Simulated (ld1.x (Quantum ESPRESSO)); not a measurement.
# Scattering properties, TM potential for gold (Au)

```
Element                 : gold (Au)
Generator               : ld1.x (Quantum ESPRESSO) 7.5
Type                    : norm-conserving Troullier–Martins (Kleinman–Bylander form)
Functional              : BP86
Relativity              : fully relativistic
Frozen core             : [Kr] 4d10 4f14
Valence charge          : 19
Reference configuration : 5s2 5p6 5d10 6s1 6p0
Partial waves           : 5s (bound): rc 1.20 bohr; 5p (bound): rc 1.30 bohr; 5d (bound): rc 1.95 bohr
Local potential         : all-electron potential smoothed inside 1.45 bohr (lloc = -1)
Core correction         : none
```

Open shells are filled in proportion to 2j + 1 (rel_dist='average').

Occupied shells without a wave of their own: 6s. They enter only through the test configuration that unscreens the potential.

The phase is arctan(r·u′/u) with u = r·R(r), unwrapped; energies in Ry, scanned from -10 to 5 Ry. A pole is an energy at which the radial function vanishes at the test radius. The pseudo phase is shifted by a multiple of π to meet the all-electron one at the reference energy, and phase errors are pseudo minus all-electron; the curves can meet again beyond the range given. Levels narrower than the energy grid can be missing from the lists of poles.

```
channel  radius (bohr)  reference energy (Ry)  poles, all-electron  poles, pseudo  unbroken range about the reference energy with phases within 0.05 rad  phase error 1 Ry above the reference energy (rad)
      s           2.14                  -7.96          -7.91, 4.15    -7.91, 4.42                                                             below -0.6                                             +0.000
   p1/2           2.14                  -5.29                -5.18          -5.18                                                              below 0.6                                             +0.000
   p3/2           2.14                  -4.08                -3.86          -3.86                                                        the whole range                                             +0.000
   d3/2           2.14                  -0.59                 0.26           0.26                                                              below 4.4                                             -0.000
   d5/2           2.14                  -0.47                 0.48           0.47                                                              below 4.3                                             -0.000
```

Phases in the d3/2 channel:

```tsv
E (Ry)	all-electron	pseudo
-10.00	1.422	1.422
-9.52	1.418	1.418
-9.04	1.413	1.413
-8.56	1.409	1.409
-8.08	1.404	1.404
-7.60	1.398	1.398
-7.12	1.392	1.392
-6.64	1.385	1.385
-6.16	1.377	1.377
-5.68	1.369	1.369
-5.20	1.358	1.358
-4.72	1.346	1.346
-4.24	1.331	1.331
-3.76	1.312	1.312
-3.28	1.287	1.286
-2.80	1.251	1.251
-2.32	1.197	1.197
-1.84	1.097	1.097
-1.36	0.844	0.844
-0.88	-0.197	-0.198
-0.40	-1.258	-1.258
0.08	-1.520	-1.520
0.56	-1.631	-1.631
1.04	-1.701	-1.702
1.52	-1.759	-1.760
2.00	-1.816	-1.817
2.48	-1.882	-1.885
2.96	-1.970	-1.975
3.44	-2.103	-2.113
3.92	-2.335	-2.356
4.40	-2.782	-2.830
4.88	-3.458	-3.520
```

The calculation behind this took 5.7 s of wall time on one thread (processor not recorded).
